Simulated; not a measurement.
## Which is lower?

Two relaxed structures of C$_{2}$H$_{4}$BN, singlet (PBE0-D4/def2-TZVP; forces vanish, vibrations not checked).

A:

```csv
atom,x (Å),y (Å),z (Å)
B1,0.2107,0.2767,-0.5669
C2,1.6405,-0.2150,-0.3027
N3,2.7136,-0.5883,-0.1042
C4,-0.9432,-0.0723,0.3990
H5,0.0576,0.9782,-1.5201
H6,-1.0092,0.7928,1.0806
H7,-0.7766,-0.9500,1.0235
H8,-1.9149,-0.1280,-0.0948
```

B:

```
atom    x (Å)    y (Å)    z (Å)
  B1   2.6413  -0.6979  -0.1273
  C2   1.3818  -0.1690  -0.2769
  N3   0.2680   0.3367  -0.4529
  C4  -0.8474  -0.0393   0.3855
  H5   3.7265  -1.1247  -0.0318
  H6  -1.2360   0.8674   0.8573
  H7  -0.5863  -0.7824   1.1453
  H8  -1.6431  -0.4191  -0.2611
```

Program: an electronic-structure code. Basis: def2-TZVPP. Cores are frozen in the correlated methods. B3LYP uses VWN-RPA correlation.

(1) Which structure is lower at CCSD(T), and by how much? (To be estimated.)

T1 diagnostic: at most 0.016. The restricted Hartree–Fock reference is unstable towards an unrestricted one at one or more of these structures.

Results:

(1) By the calculation: A, by 71.43 kcal/mol (electronic energy, against the other). By their contacts, A is C₂H₄BN ([CH3][BH][C][N]) and B is C₂H₄BN ([BH][C][N][CH3]).

All methods give the same order:

```csv
method,E(B) − E(A) (kcal/mol)
PBE-D4,62.54
r2SCAN-D4,66.28
PBE0-D4,66.01
B3LYP-D4,66.12
wB97M-V,69.61
HF,76.95
MP2,75.12
CCSD,72.80
CCSD(T),71.43
```

Labels in which every atom is bracketed show which atoms are joined, not bond orders.

For scale, one of the runs: CCSD(T)/def2-TZVPP, 180 basis functions, launched by `dft run in.yaml --threads 2 --pin off --events-out ev --progress --plain --max-ram 4352MiB`. Time: 31 s of wall clock on 2 CPU threads of an Intel Xeon Platinum 8175M; the host was shared. Peak host memory: 1.8 GiB.
